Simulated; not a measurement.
Gas-phase electronic energies from the program, PBE0-D4/def2-TZVP geometries. CCSD(T)/CBS is the MP2 limit (def2-TZVPP, def2-QZVPP) plus CCSD(T) − MP2 in def2-TZVPP, frozen cores. This one scheme is used for every species. Functionals use def2-TZVPP. One conformer a species, not always the lowest.

`O[SiH](F)CCl` + NH₃ → `N[SiH](O)CCl` + H–F  (ligand exchange at the Si–F bond)

`O[SiH](F)CCl`:

```xyz
9

O    -0.441    1.745    0.388
Si   -0.833    0.198    0.084
F    -1.386   -0.530    1.390
C     0.669   -0.770   -0.478
Cl    2.034   -0.409    0.623
H     0.384    1.899    0.856
H    -1.911    0.203   -0.923
H     0.980   -0.488   -1.485
H     0.505   -1.848   -0.454
```

NH₃:

Z-matrix (Å, degrees):
```
N
H 1 1.013
H 1 1.013 2 107.1
H 1 1.013 2 107.1 3 -114.5
```

`N[SiH](O)CCl`:

```xyz
11

N    -0.251   -1.558    0.493
Si   -0.688   -0.031   -0.129
O    -1.283    1.085    0.923
C     0.873    0.662   -0.921
Cl    2.100    0.890    0.373
H     0.635   -1.678    0.957
H    -0.946   -2.191    0.854
H    -1.776   -0.204   -1.118
H    -0.682    1.395    1.605
H     0.710    1.638   -1.376
H     1.309   -0.008   -1.662
```

H–F:

```xyz
2

F     0.454   -0.051    0.053
H    -0.454    0.051   -0.053
```

| species | ωB97X-V energy (Eh) |
| --- | --- |
| `O[SiH](F)CCl` | -965.33684 |
| NH₃ | -56.56247 |
| `N[SiH](O)CCl` | -921.41174 |
| H–F | -100.45411 |

Q: Work out ΔE.

A: ΔE = (-921.41174) + (-100.45411) − (-965.33684) − (-56.56247) = 0.03346 Eh = +21.0 kcal/mol. CCSD(T)/CBS gives +20.1 kcal/mol.

Largest T1 diagnostic among the species: 0.011.

In def2-TZVPP, CCSD(T) changes the Hartree–Fock value by −3.5 kcal/mol (the triples alone add −0.5 kcal/mol) and MP2 changes it by −4.2 kcal/mol. The D4 term adds −1.7 kcal/mol with B3LYP and −0.9 kcal/mol with PBE0; it sums over pairs of atoms, weighted by their polarisabilities, and B3LYP, whose exchange is more repulsive, gets the larger term.

B3LYP here is the variant with VWN-RPA as its local correlation; programs differ in this.

Wall-clock times of runs on species here (2 to 11 atoms): PBE0-D4/def2-TZVPP single point (4 runs), 0.15 to 3.8 s each on 2 to 4 threads; wB97X-V/def2-TZVPP single point (4 runs), 0.4 to 8.5 s each on 2 to 4 threads; CCSD(T)/def2-QZVPP single point (2 runs), 0.75 to 10 s each on 2 threads; PBE0-D4/def2-TZVP relaxation (4 runs), 0.76 to 40 s each on 2 to 4 threads; MP2/def2-QZVPP single point (2 runs), 16 to 35 s each on 4 threads; CCSD(T)/def2-TZVPP single point (4 runs), 0.25 s to 3.4 min each on 2 to 4 threads. They ran on AMD EPYC 7R13 or Arm Neoverse V1 (where recorded). Some hosts were shared with other jobs. The program was a development build.
